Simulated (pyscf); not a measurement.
Rearrangement: H₄As₂Si (SMILES [SiH2]1[AsH][AsH]1) → H₂Si=As–AsH₂ (SMILES [SiH2]=[As][AsH2])

Gas phase, singlet surface, charge 0. Bonds broken: As1–H3, As2–Si5. Bonds formed: As2–H3. Structures and frequencies: ωB97X-D3(BJ)/def2-SVP in PySCF. MP2 and CC: frozen core, UHF for open shells. ΔMP2 is the change of the MP2 total energy from the triple- to the quadruple-zeta basis.

Transition state (Å):

```xyz
7

As    -0.0115    -1.1340     0.4589
As     0.7620     0.2557    -1.4300
H     -0.7552     0.0976    -0.4146
H     -0.4112    -0.0743    -2.3602
Si     0.3449     0.7397     1.5873
H     -0.0818     2.0700     1.0922
H      1.1595     0.7991     2.8362
```

One imaginary mode, 791i cm⁻¹; descent along it reached the two sides named, in the forms told below.

| bond | change | reactant side (Å) | saddle | product side |
|---|---|---|---|---|
| As1–H3 | breaks | 1.519 | 1.683 | 2.9 |
| As2–Si5 | breaks | 2.325 | 3.1 | 3.3 |
| As2–H3 | forms | 3.0 | 1.833 | 1.521 |

Electronic energies relative to the reactant's lowest minimum found (eV):

```
level                             barrier  reaction energy  reverse barrier
--------------------------------  -------  ---------------  ---------------
ωB97X-D3(BJ)/def2-TZVP               2.98            +1.00             1.98
PBE/def2-TZVP                        2.40            +0.87             1.53
r²SCAN/def2-TZVP                     2.62            +0.92             1.70
B3LYP-D3(BJ)/def2-TZVP               2.56            +0.77             1.79
PBE0-D3(BJ)/def2-TZVP                2.65            +0.94             1.71
M06-2X/def2-TZVP                     2.65            +0.91             1.74
ωB97M-D3(BJ)/def2-TZVP               2.73            +0.88             1.85
HF/def2-TZVP                         3.24            +0.81             2.43
MP2/def2-QZVPP                       2.65            +0.92             1.73
CCSD/def2-TZVPP                      2.82            +0.85             1.97
CCSD(T)/def2-TZVPP                   2.66            +0.83             1.82
CCSD(T)/def2-TZVPP + ΔMP2(QZVPP)     2.62            +0.85             1.77
```

With CCSD(T)/def2-TZVPP + ΔMP2(QZVPP) energies and thermal terms (ideal gas, 1 atm, RRHO with modes under 100 cm⁻¹ raised to 100, one conformer, R ln 2 for chiral ones without a mode under 150 cm⁻¹), in eV:

```csv
T (K),ΔH‡,ΔG‡,ΔH,ΔG
298,2.53,2.49,+0.84,+0.78
600,2.52,2.45,+0.85,+0.72
900,2.50,2.43,+0.85,+0.66
1200,2.48,2.40,+0.85,+0.60
```

On the reactant side the descent ends in the cis ring, with both As–H bonds on the same side of the ring plane (no frequency run). It lies 0.08 eV over the lowest minimum found, the trans ring, and 2.90 eV under the saddle at ωB97X-D3(BJ)/def2-TZVP. One saddle was located; it need not be the lowest between these sides. The CCSD(T) − MP2 part came from the unnamed code, without density fitting, on the same reference. The frozen core leaves the outer d or s,p core shells of the metals and heavy elements correlated in the MP2 and CC values, and def2-TZVPP describes them poorly, which can shift differences by a few kcal/mol. Elements up to Kr have no core potential and no relativistic terms here.
